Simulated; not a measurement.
`O[CH2][ZnH]` + NH₃ → `N[CH2][ZnH]` + H₂O  (substitution at a C–O bond)

Isolated molecules relaxed with PBE0-D4/def2-TZVP; ΔE leaves out vibrations. CBS: MP2 limit from def2 TZ/QZ plus the TZ coupled-cluster correction, frozen cores. This one scheme is used for every species. Functionals use def2-TZVPP. Scalar relativity is left out up to krypton. Each species was taken in one conformer, which may not be the lowest.

```csv
level,ΔE (kJ/mol),difference from CCSD(T)/CBS
revPBE-D4,-17.6,6.5
BLYP-D4,-12.6,11.5
B97M-V,-13.4,10.7
CAM-B3LYP-D4,-17.0,7.1
ωB97X-V,-18.2,5.9
ωB97M-V,-19.1,5.0
r2SCAN,-15.2,8.9
r2SCAN0,-19.4,4.7
BHLYP,-17.2,6.9
CAM-B3LYP,-15.7,8.4
RPA@PBE/def2-TZVPP,-20.0,4.1
CCSD/def2-SVP,-23.0,1.1
CCSD(T)/def2-SVP,-22.7,1.4
SCS-MP2/def2-TZVPP,-22.9,1.2
CCSD(T)/def2-TZVPP,-22.1,2.0
CCSD/CBS(def2),-24.2,-0.1
CCSD(T)/CBS,-24.1,0
```

(1) What do rigid-rotor, harmonic-oscillator terms from PBE0-D4/def2-TZVP frequencies (298.15 K, 1 bar) make of the CCSD(T)/CBS value? (Best estimate.)

Largest T1 diagnostic among the species: 0.014.

Answers

(1) The program gave: ΔZPE = -0.4 kJ/mol, ΔH = -24.4 kJ/mol, ΔS = -3 J/(mol·K), ΔG = -23.5 kJ/mol.

From PBE to PBE0 (25 % exact exchange), in def2-TZVPP and without D4, ΔE moves by −4.6 kJ/mol. Leaving LDA and LC-ωPBE aside and taking each functional with its dispersion term where it has one, the values, not all of them listed here, spread over 11.2 kJ/mol, from PBE-QIDH to BLYP-D4. LDA lies −4.4 kJ/mol from PBE without D4. In def2-TZVPP, CCSD(T) changes the Hartree–Fock value by −4.5 kJ/mol (the triples alone add +0.1 kJ/mol) and MP2 by −8.8 kJ/mol.

Wall-clock times of runs on species here (3 to 8 atoms): CCSD(T)/def2-SVP single point (2 runs), 0.15 to 0.51 s each; PBE0-D4/def2-TZVPP single point (4 runs), 0.2 to 3.3 s each; wB97X-V/def2-TZVPP single point (4 runs), 0.5 to 8.5 s each; PBE0-D4/def2-TZVP vibrational analysis (4 runs), 0.8 s to 1.8 min each. They ran on 2 threads of various AMD EPYC and Arm Neoverse processors (where recorded). Some hosts were shared, and the program was a development build.
